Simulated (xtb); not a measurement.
xtb input (GFN1-xTB):

```bash
xtb mol.xyz --gfn 1 --opt tight --chrg 0 --uhf 1
```
mol.xyz:
```
4

Te    -0.00016315    -0.22127057     0.12767449
F     -1.91165551    -0.25385779    -0.29829245
F      0.00103462     1.40321533    -0.80966397
F      1.91156352     0.12909464     0.37028156
```

Output:

```
-----------------------------------------------------------
     |                   =====================                   |
     |                           x T B                           |
     |                   =====================                   |
     |                         S. Grimme                         |
     |          Mulliken Center for Theoretical Chemistry        |
     |                    University of Bonn                     |
      -----------------------------------------------------------

   xtb is free software: you can redistribute it and/or modify it under
   the terms of the GNU Lesser General Public License as published by
   the Free Software Foundation, either version 3 of the License, or
   (at your option) any later version.

   xtb is distributed in the hope that it will be useful,
   but WITHOUT ANY WARRANTY; without even the implied warranty of
   MERCHANTABILITY or FITNESS FOR A PARTICULAR PURPOSE.  See the
   GNU Lesser General Public License for more details.

   Cite this work as:
   * C. Bannwarth, E. Caldeweyher, S. Ehlert, A. Hansen, P. Pracht,
     J. Seibert, S. Spicher, S. Grimme, WIREs Comput. Mol. Sci., 2020, 11,
     e01493. DOI: 10.1002/wcms.1493

   for GFN2-xTB:
   * C. Bannwarth, S. Ehlert and S. Grimme., J. Chem. Theory Comput., 2019,
     15, 1652-1671. DOI: 10.1021/acs.jctc.8b01176
   for GFN1-xTB:
   * S. Grimme, C. Bannwarth, P. Shushkov, J. Chem. Theory Comput., 2017,
     13, 1989-2009. DOI: 10.1021/acs.jctc.7b00118
   for GFN0-xTB:
   * P. Pracht, E. Caldeweyher, S. Ehlert, S. Grimme, ChemRxiv, 2019, preprint.
     DOI: 10.26434/chemrxiv.8326202.v1
   for GFN-FF:
   * S. Spicher and S. Grimme, Angew. Chem. Int. Ed., 2020, 59, 15665-15673.
     DOI: 10.1002/anie.202004239

   for ALPB and GBSA implicit solvation:
   * S. Ehlert, M. Stahn, S. Spicher, S. Grimme, J. Chem. Theory Comput.,
     2021, 17, 4250-4261. DOI: 10.1021/acs.jctc.1c00471

   for ddCOSMO and CPCM-X implicit solvation:
   * M. Stahn, S. Ehlert, S. Grimme, J. Phys. Chem. A,
     2023, XX, XXXX-XXXX. DOI: 10.1021/acs.jpca.3c04382

   for DFT-D4:
   * E. Caldeweyher, C. Bannwarth and S. Grimme, J. Chem. Phys., 2017,
     147, 034112. DOI: 10.1063/1.4993215
   * E. Caldeweyher, S. Ehlert, A. Hansen, H. Neugebauer, S. Spicher,
     C. Bannwarth and S. Grimme, J. Chem. Phys., 2019, 150, 154122.
     DOI: 10.1063/1.5090222
   * E. Caldeweyher, J.-M. Mewes, S. Ehlert and S. Grimme, Phys. Chem. Chem. Phys.
     2020, 22, 8499-8512. DOI: 10.1039/D0CP00502A

   for sTDA-xTB:
   * S. Grimme and C. Bannwarth, J. Chem. Phys., 2016, 145, 054103.
     DOI: 10.1063/1.4959605

   in the mass-spec context:
   * V. Asgeirsson, C. Bauer and S. Grimme, Chem. Sci., 2017, 8, 4879.
[...]
 integral evaluation            ...        0 min,  0.001 sec ( 31.681%)
 iterations                     ...        0 min,  0.001 sec ( 15.963%)
 molecular gradient             ...        0 min,  0.001 sec ( 42.615%)
 printout                       ...        0 min,  0.000 sec (  3.494%)

         :::::::::::::::::::::::::::::::::::::::::::::::::::::
         ::                     SUMMARY                     ::
         :::::::::::::::::::::::::::::::::::::::::::::::::::::
         :: total energy             -19.155929475778 Eh    ::
         :: gradient norm              0.000009628172 Eh/a0 ::
         :: HOMO-LUMO gap              3.251924413984 eV    ::
         ::.................................................::
         :: SCC energy               -19.159641208847 Eh    ::
         :: -> electrostatic           0.078354748411 Eh    ::
         :: repulsion energy           0.004440794735 Eh    ::
         :: dispersion energy         -0.000729061666 Eh    ::
         :: halogen bond corr.         0.000000000000 Eh    ::
         :: add. restraining           0.000000000000 Eh    ::
         :: total charge               0.000000000000 e     ::
         :::::::::::::::::::::::::::::::::::::::::::::::::::::

           -------------------------------------------------
          |                Property Printout                |
           -------------------------------------------------

    * Orbital Energies and Occupations

         #    Occupation            Energy/Eh            Energy/eV
      -------------------------------------------------------------
         1        2.0000           -1.2896612             -35.0935
         2        2.0000           -0.8886724             -24.1820
         3        2.0000           -0.8667450             -23.5853
         4        2.0000           -0.8458980             -23.0181
         5        2.0000           -0.6276440             -17.0791
         6        2.0000           -0.6249047             -17.0045
         7        2.0000           -0.6160293             -16.7630
         8        2.0000           -0.5949167             -16.1885
         9        2.0000           -0.5786626             -15.7462
        10        2.0000           -0.5723720             -15.5750
        11        2.0000           -0.5673105             -15.4373
        12        2.0000           -0.5661046             -15.4045
        13        2.0000           -0.5439661             -14.8021
        14        1.0000           -0.4900355             -13.3345 (HOMO)
        15                         -0.3705294             -10.0826 (LUMO)
        16                         -0.2702927              -7.3550
        17                         -0.1031891              -2.8079
        18                         -0.0730008              -1.9865
        19                          0.0287881               0.7834
        20                          0.0421798               1.1478
        21                          0.4333807              11.7929
      -------------------------------------------------------------
                  HL-Gap            0.1195060 Eh            3.2519 eV
             Fermi-level           -0.4736416 Eh          -12.8884 eV

  Mulliken/CM5 charges         n(s)   n(p)   n(d)
     1Te    0.64368  0.75234   1.989  2.821  0.546
     2F    -0.24341 -0.27723   1.849  5.394  0.000
     3F    -0.15686 -0.19789   1.836  5.320  0.000
     4F    -0.24341 -0.27723   1.849  5.394  0.000

Wiberg/Mayer (AO) data.
largest (>0.10) Wiberg bond orders for each atom

 ---------------------------------------------------------------------------
     #   Z sym  total        # sym  WBO       # sym  WBO       # sym  WBO
 ---------------------------------------------------------------------------
     1  52 Te   3.298 --     3 F    1.137     4 F    1.080     2 F    1.080
     2   9 F    1.235 --     1 Te   1.080
     3   9 F    1.286 --     1 Te   1.137
     4   9 F    1.235 --     1 Te   1.080
 ---------------------------------------------------------------------------

Topologies differ in total number of bonds
Note: The following floating-point exceptions are signalling: IEEE_UNDERFLOW_FLAG IEEE_DENORMAL
normal termination of xtb
Writing topology from bond orders to xtbtopo.mol

 dipole moment from electron density (au)
     X       Y       Z
  -0.0008  -1.0935   0.6309  total (Debye):    3.209

           -------------------------------------------------
          |                Geometry Summary                 |
           -------------------------------------------------

      molecular mass/u    :      184.5983360
   center of mass at/Å    :       -0.0000333      -0.0451195       0.0260342
  moments of inertia/u·Å² :        0.5992293E+02   0.1465799E+03   0.2065028E+03
rotational constants/cm⁻¹ :        0.2813219E+00   0.1150065E+00   0.8163391E-01

 * 1 selected distances

     #   Z          #   Z                                           value/Å
     1  52 Te       3   9 F                                       1.9034816 (max)

 * 1 distinct bonds (by element types)

   Z      Z             #   av. dist./Å        max./Å        min./Å
   9 F   52 Te          1     1.9034816     1.9034816     1.9034816

optimized geometry written to: xtbopt.xyz

           -------------------------------------------------
          | TOTAL ENERGY              -19.155929475778 Eh   |
          | GRADIENT NORM               0.000009628172 Eh/α |
          | HOMO-LUMO GAP               3.251924413984 eV   |
           -------------------------------------------------

------------------------------------------------------------------------
------------------------------------------------------------------------
 total:
 SCF:
 ANC optimizer:
```
